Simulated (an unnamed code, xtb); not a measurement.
**C4H5B2Br: 9 structures ranked**

9 gas-phase structures of C4H5B2Br, from a drawn sample of its isomers (lower ones may exist). Each was relaxed with GFN2-xTB:

A. `BC1=CC(Br)=CB1`, a singlet
B. `BC1=C(Br)C=CB1`, a singlet
C. `BC1=CC=CB1Br`, a singlet
D. `BC1=C(Br)BC=C1`, a singlet
E. `BB1C=CC(Br)=C1`, a singlet
F. `BC1=CBC=C1Br`, a singlet
G. `BB1C=CC=C1Br`, a singlet
H. `BC1=CBC(Br)=C1`, a singlet
I. `BC1=CC=C(Br)B1`, a singlet

Problem. Make a reasoned guess at their ranking by r2SCAN-D4/def2-SVP single-point energy.

Solution. Calculated order at r2SCAN-D4/def2-SVP: C (0.0), B (136.6), A (146.2), I (150.9), F (151.5), D (159.3), H (174.3), E (183.8), G (194.0) kJ/mol. Less than 1 kcal/mol parts I and F, so the order within that pair means little.

Energies above the lowest of each column, in kJ/mol:

```tsv
structure	GFN2-xTB	HF/STO-3G	r2SCAN-D4/def2-SVP
C	0.0	0.0	0.0
B	94.0	123.9	136.6
A	99.9	128.4	146.2
I	103.5	131.2	150.9
F	97.8	130.8	151.5
D	100.7	135.8	159.3
H	107.7	140.5	174.3
E	143.7	174.9	183.8
G	146.0	180.2	194.0
```

Every level run on C puts it lowest or level with the lowest. Some further structures that were screened fall inside this span and aren't listed. Flexible structures stand in one conformer each, not always the lowest. Frequencies (GFN2-xTB) were run for C alone.

Over these structures GFN2-xTB departs from r2SCAN-D4/def2-SVP by 11.5 kJ/mol on average once a common shift is removed. The r2SCAN-D4/def2-SVP energy: about 8.1 s on a shared host (unnamed code).

Hardware used for the timed runs behind this: 2 threads of AMD EPYC (Zen 3). The machines were shared with other jobs. The unnamed code was a development build.
